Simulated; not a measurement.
The same path of C2H4OSi (8 atoms, charge 0, multiplicity 1) was run 3 times with different band settings. The coordinate that changes most is the dihedral O1–C2–Si4–H8.

These are results of RKS revPBE-D4/def2-SVP, not measurements.

Relaxed end points:

```xyz
8
Properties=species:S:1:pos:R:3
O -0.251 0.492 2.240
C -0.239 0.313 1.046
C 0.588 0.687 -0.137
Si -0.500 -0.896 -0.447
H 1.680 0.839 -0.034
H 0.104 1.490 -0.734
H -1.457 -0.743 -1.594
H 0.168 -2.239 -0.395
```

```xyz
8
Properties=species:S:1:pos:R:3
O -0.250 0.490 2.239
C -0.239 0.311 1.045
C 0.587 0.689 -0.138
Si -0.497 -0.897 -0.448
H 1.679 0.840 -0.034
H 0.103 1.493 -0.733
H 0.168 -2.241 -0.397
H -1.459 -0.743 -1.591
```

Common settings: spring 5.0 eV/Å²; optimiser quadratic models (default); start path IDPP; iteration limit 60; end points relaxed.

| run | movable images | climbing image | force threshold |
| --- | --- | --- | --- |
| 1 | 5 | yes | 0.05 eV/Å |
| 2 | 5 | yes | 0.5 eV/Å |
| 3 | 4 | no | 0.05 eV/Å |

Question: What does each run give, and how far can it be trusted?

Answer: Run 1: converged after 32 iterations, highest image 0.596 eV above the first end. A vibrational analysis at the climbing image gives one clearly imaginary mode, 118i cm⁻¹: a first-order saddle point.
Run 2: converged after 12 iterations, highest image 0.598 eV above the first end. The threshold of 0.5 eV/Å is loose, so the images may lie well off the minimum-energy path. The profile has 2 maxima (images 2, 4) with wells between them (image 3): this band takes more than one step, which may be the mechanism or a detour left from its start path. Another band between the same ends (5 images) ends at a top of the same energy, where a vibrational analysis finds 1 clearly imaginary mode.
Run 3: converged after 15 iterations, highest image 0.990 eV above the first end. No image climbed, so the highest image needn't sit at the top of the path. Another band between the same ends, with other settings, climbed to 0.60 eV only, so this may not be the lowest route.

Wall times: revPBE-D4/def2-SVP relaxation (2 runs, 8 atoms), 32 to 37 s each; revPBE-D4/def2-SVP vibrational analysis, 59 s; revPBE-D4/def2-SVP path search (3 runs, 8 atoms), 2.1 to 5.4 min each. They ran on one thread of Arm Neoverse V1. Launch command: `dft run input.yaml --threads 1 --pin off --max-ram 2048MiB --backend cpu --events-out ev --progress --plain --runs-dir out`. The times give a sense of scale, and aren't a controlled comparison. The hosts were shared with other jobs. The program was a development build.
